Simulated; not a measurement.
Input (r2SCAN/def2-TZVPD):

Input:
```yaml
crystal:
  periodic: [false, false, false]
  atoms:
    - {symbol: Re, position_ang: [-0.00000000, -0.00000000, -0.16820080]}
    - {symbol: O, position_ang: [0.00000000, 0.00000000, 1.57688253]}
basis:
  gaussian:
    orbitals: def2-TZVPD
hamiltonian:
  xc: {name: r2SCAN}
total_charge: -1
magnetization: {spin_polarized: true, initial_magnetization: 4}
```

End of the output:

```
integrals: 0.02 GiB planned
551 factors; their error is unknown
mean field: 0.26 GiB planned
mean field evaluation 1: about -4174.9111 eV, gradient 2.0e1 eV
mean field evaluation 2: about -4166.8251 eV, gradient 4.9e1 eV
mean field evaluation 4: about -4177.3300 eV, gradient 8.4e0 eV
mean field evaluation 8: about -4177.6326 eV, gradient 6.4e-2 eV
mean field evaluation 16: about -4177.6280 eV, gradient 3.7e-4 eV
mean field evaluation 32: about -4176.5203 eV, gradient 2.6e-2 eV
mean field evaluation 64: about -4177.3956 eV, gradient 4.7e0 eV
mean field -4177.62795340 eV, -153.5249955894 hartree, gradient 1.8e-5 eV, S^2 6.092444; 12 other end points of the search recorded, 0 dependent functions left out
reference -4177.62797896 eV, -153.5249965288 hartree; 14, 10 occupied and 69, 73 virtual orbitals, 551 factors
Total energy: -4177.62797896 eV, -153.5249965288 hartree
```

This state (charge -1, quintet) is run at the relaxed geometry of the species with charge 0 and multiplicity 6.
